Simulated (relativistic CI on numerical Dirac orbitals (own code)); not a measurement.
Electric-dipole transitions in Cm30+

Calculated at this level of theory: Dirac-Coulomb-Breit CI, orbitals from a KLI potential per configuration, a model potential for QED, unscaled Slater integrals (own radial code, finite nucleus).

Configurations in the expansion (outside the closed core [Kr] 4d10): 4f14.5s2.5p4, 4f14.5s.5p5, 4f14.5s2.5p3.5d, 4f14.5p6, 4f14.5s.5p4.5d, 4f14.5s2.5p3.5f, 4f14.5s2.5p3.5g, 4f14.5s.5p4.5f, 4f13.5s2.5p5, 4f14.5p5.5d, 4f14.5s2.5p3.6s, 4f14.5s.5p3.5d2, 4f14.5s.5p4.5g, 4f14.5s2.5p2.5d.5f, 4f14.5s2.5p3.6p, 4f14.5p5.5f, 4f13.5s2.5p4.5d, 4f14.5p5.6s, 4f14.5s.5p3.5d.6s, 4f14.5s.5p4.6s, 4f14.5s2.5p3.6d, 4f14.5s2.5p2.5f.6s, 4f14.5s2.5p2.5d2, 4f14.5s2.5p.5d3, 4f14.5s.5p2.5d3, 4f14.5s2.5p.5d2.5f, 4f14.5s2.5p.5d2.5g, 4f14.5s.5p2.5d2.5f, 4f14.5p4.5d2, 4f14.5p3.5d3, 4f14.5p3.5d2.5f, 4f14.5p3.5d2.5g, 4f14.5s2.5p2.6s2, 4f14.5s2.5p.5d.6s2, 4f14.5s.5p2.5d.6s2, 4f14.5s2.5p.5f.6s2, 4f14.5s2.5p.5g.6s2, 4f14.5s.5p2.5f.6s2. Double excitations out of closed p, d and f shells are left out; levels of such configurations are missing from the list, as are those of other unlisted configurations, and high levels can miss mixing partners. These lack a partner that the ground configuration has and come out too high: 4f13.5s2.5p4.5d, 4f14.5s2.5p3.6s, 4f14.5s.5p4.5g, 4f14.5s2.5p3.6p, 4f14.5s.5p4.6s.

| λ vac (nm) | Lower | Upper | A (s⁻¹) | gf | Branching (%) |
| --- | --- | --- | --- | --- | --- |
| 5.6553 | 4f14.5s2.5p3.5d 3F°_3 [8] | 4f14.5s2.5p2.5d2 3F_3 [106] | 2.18e+12 | 7.31e+00 | 88.1 |
| 5.6742 | 4f14.5s2.5p3.5d 3F°_4 [9] | 4f14.5s2.5p2.5d2 3D_3 [129] | 1.40e+12 | 4.74e+00 | 62.5 |
| 5.7205 | 4f14.5s2.5p3.5d 3F°_4 [9] | 4f14.5s2.5p2.5d2 3F_4 [125] | 2.33e+12 | 1.03e+01 | 98.9 |
| 5.7412 | 4f14.5s2.5p4 3P_2 [1] | 4f14.5s2.5p3.5d 3S°_1 [24] | 2.26e+12 | 3.35e+00 | 99.0 |
| 5.7416 | 4f14.5s2.5p3.5d 3D°_3 [11] | 4f14.5s2.5p2.5d2 3F_3 [140] | 1.96e+12 | 6.78e+00 | 80.0 |
| 5.7494 | 4f14.5s2.5p3.5d 3F°_4 [9] | 4f14.5s2.5p2.5d2 5F_5 [121] | 1.58e+12 | 8.59e+00 | 98.6 |
| 5.7558 | 4f14.5s2.5p4 3P_2 [1] | 4f14.5s2.5p3.5d 3P°_2 [23] | 2.13e+12 | 5.29e+00 | 99.9 |
| 5.7769 | 4f14.5s2.5p4 3P_2 [1] | 4f14.5s2.5p3.5d 3D°_3 [22] | 1.67e+12 | 5.86e+00 | 100.0 |
| 5.8235 | 4f14.5s2.5p3.5d 3D°_3 [11] | 4f14.5s2.5p2.5d2 3F_4 [136] | 1.30e+12 | 5.93e+00 | 81.0 |
| 5.8306 | 4f14.5s2.5p4 1D_2 [4] | 4f14.5s2.5p3.5d 1F°_3 [74] | 1.66e+12 | 5.91e+00 | 100.0 |
| 5.8501 | 4f14.5s2.5p3.5d 3D°_3 [22] | 4f14.5s2.5p2.5d2 3G_4 [284] | 1.71e+12 | 7.87e+00 | 51.0 |
| 6.8387 | 4f14.5s2.5p3.5d 3D°_2 [5] | 4f14.5s.5p4.5d 3G_3 [68] | 8.74e+11 | 4.29e+00 | 56.1 |
| 7.2332 | 4f14.5s2.5p3.5d 3G°_4 [20] | 4f14.5s2.5p3.5f 1H_5 [175] | 1.30e+12 | 1.12e+01 | 84.0 |
| 7.2840 | 4f14.5s2.5p3.5d 3F°_3 [8] | 4f14.5s2.5p3.5f 3G_4 [59] | 1.16e+12 | 8.33e+00 | 99.2 |
| 7.8407 | 4f14.5s2.5p3.5d 5D°_4 [25] | 4f14.5s2.5p3.5f 3G_5 [171] | 9.31e+11 | 9.44e+00 | 85.9 |
| 7.9948 | 4f14.5s2.5p3.5d 3G°_5 [29] | 4f14.5s2.5p3.5f 3H_6 [173] | 8.09e+11 | 1.01e+01 | 100.0 |
| 8.3587 | 4f14.5s2.5p4 3P_1 [3] | 4f14.5s2.5p3.5d 3P°_2 [38] | 6.75e+11 | 3.54e+00 | 58.3 |
| 8.4678 | 4f14.5s.5p5 3P°_2 [13] | 4f14.5s.5p4.5d 3D_3 [84] | 7.26e+11 | 5.47e+00 | 56.0 |
| 8.6248 | 4f14.5s2.5p4 1D_2 [4] | 4f14.5s2.5p3.5d 1F°_3 [37] | 7.86e+11 | 6.13e+00 | 96.1 |
| 8.7639 | 4f14.5s2.5p4 3P_2 [1] | 4f14.5s2.5p3.5d 3D°_3 [11] | 5.95e+11 | 4.80e+00 | 100.0 |

Terms are leading LS components. Brackets give the number of a level in order of energy, since labels repeat. The list gives strong lines, with weight on those to low levels, without lines whose two gauges differ by over a factor of 2.5, among the lowest 400 of 9325 levels, so that lines to higher ones, which can be the strongest, are missing. Levels whose partners in the same complex of configurations lie outside the list can be far off, and so can their lines. Rates are taken at the computed energies, electric ones in the length gauge.

At this charge energies of transitions that change n are usually good to better than 1 %, and those within a shell (Δn = 0) to a few per cent.

LS names give the leading component of a level, which can be under half, so a name can repeat, a term be missing and a line seem to break the LS rules.

The run behind this needed 30 s of wall time on one thread of Arm Neoverse N1. The host was shared with other jobs, which can slow a run.
